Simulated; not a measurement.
A set of 12 reactions (group exchange), with CCSD(T)/CBS values in kJ/mol:

| reaction | ΔE |
| --- | --- |
| `C[B](C)[SnH3]` + `CCC` → `C[CH2][SnH3]` + `CB(C)C` | -27.3 |
| `CB(O)/C=C/F` + `C=C` → `C=C/C=C\F` + `CBO` | 34.8 |
| `CB(C)[SeH]` + `[SiH3][TeH]` → `[SeH][SiH2][TeH]` + `CBC` | 25.6 |
| `[BH2][GeH2][SiH3]` + CH₄ → `[BH2][GeH2][CH3]` + SiH₄ | 45.7 |
| `C=C[Si](O)(Cl)Cl` + SiH₄ → `O[Si]([SiH3])(Cl)Cl` + `C=C` | 14.9 |
| `[CH3][GeH]([SH])[Cl]` + `COCI` → `[CH3][GeH2][SH]` + `COC(Cl)I` | 158.8 |
| `C[CH2][Al]([NH2])[OH]` + `CCc1ccccc1` → `CCCCc1ccccc1` + `[NH2][AlH][OH]` | 25.6 |
| `[SiH3][GeH2][GeH2][SiH2][GeH3]` + `N=CBO` → `N=C([SiH3])BO` + `[GeH3][SiH2][GeH2][GeH3]` | 49.0 |
| `[BH2][GeH2][SiH3]` + `CCCS` → `C[CH2][GeH2][SiH3]` + `BCS` | -19.4 |
| `NB(F)[CH2][GeH3]` + `F[SiH3]` → `F[SiH2][CH2][GeH3]` + `NBF` | -2.6 |
| `C[C@H](F)[C@H](F)C(F)F` + `FC(F)C(F)F` → `FC(F)C(F)C(F)(F)C(F)F` + `CCF` | 14.5 |
| `C[Se][SnH2][Cl]` + `[F][GeH3]` → `C[Se][GeH2][F]` + `[Cl][SnH3]` | 20.8 |

Gas-phase electronic energies from the program, PBE0-D4/def2-TZVP geometries. CCSD(T)/CBS adds triple-zeta CCSD(T) − MP2 to the extrapolated MP2 energy (def2 sets, frozen cores). This one scheme is used for every species. Double bonds are as drawn, so ΔE can hold a change between cis and trans. DFT in def2-TZVPP. Elements past krypton have def2 core potentials. For Ge, I, Se, Sn, Te outer-core shells are correlated without core-valence functions, which leaves a few kJ/mol of doubt a bond. Scalar relativity is left out up to krypton. One conformer a species, not always the lowest.

Q: Give the mean, mean absolute and largest difference (level minus CCSD(T)/CBS, kJ/mol) for: PBE-D4, r2SCAN-D4, ωB97X-V, ωB97M-V, PBE, r2SCAN, PBE0, SCS-MP2/def2-TZVPP, HF/def2-QZVPP, MP2/def2-QZVPP, SCS-MP2/def2-QZVPP, HF/CBS(def2), MP2/CBS(def2), CCSD/CBS(def2). (Estimate.)

A: Computed: 
```
             level  mean  mean absolute  largest
            PBE-D4  -0.2            4.6     12.4
         r2SCAN-D4   0.2            3.2      8.2
           ωB97X-V  -1.6            1.9     -7.8
           ωB97M-V  -1.2            2.9     -7.5
               PBE  -0.6            4.6    -12.9
            r2SCAN   0.1            3.4     -7.8
              PBE0  -0.1            3.8     -8.6
SCS-MP2/def2-TZVPP  -1.1            3.8     -8.8
     HF/def2-QZVPP  -1.1            6.7     18.7
    MP2/def2-QZVPP  -0.2            2.2      7.3
SCS-MP2/def2-QZVPP  -1.0            2.8     -7.2
      HF/CBS(def2)  -1.2            6.7     18.5
     MP2/CBS(def2)   0.1            2.3      5.9
    CCSD/CBS(def2)   0.0            0.9      2.2
```

The largest T1 diagnostic in the set is 0.014, for `N=CBO` (customary mark 0.02).

CCSD(T)/CBS is a level of theory with its own doubt, and the functionals carry their triple-zeta basis error, so these figures describe this set and don't rank the functionals.

Wall times of runs on species here (5 to 24 atoms): PBE-D4/def2-TZVPP single point (45 runs), 0.3 to 16 s each on 2 to 6 threads, plus one NVIDIA H100 GPU for 8 of the runs; r2SCAN-D4/def2-TZVPP single point (45 runs), 0.6 to 18 s each on 2 to 6 threads, plus one NVIDIA H100 GPU for 8 of the runs; B97M-V/def2-TZVPP single point (38 runs), 1 to 16 s each on 2 to 4 threads, plus one NVIDIA H100 GPU for 6 of the runs; CCSD(T)/def2-QZVPP single point (7 runs), 4.5 s to 2.8 min each on 2 threads, plus one NVIDIA H100 GPU for 3 of the runs; PBE0-D4/def2-TZVP relaxation (45 runs), 0.85 to 80 s each on 2 to 6 threads, plus one NVIDIA H100 GPU for 9 of the runs; PBE0-D4/def2-TZVP vibrational analysis (36 runs), 1.7 s to 5.2 min each on 2 to 4 threads, plus one NVIDIA H100 GPU for 5 of the runs. They ran on various AMD EPYC, Arm Neoverse and Intel Xeon processors (where recorded). Some hosts and some GPUs were shared, and the program was a development build.
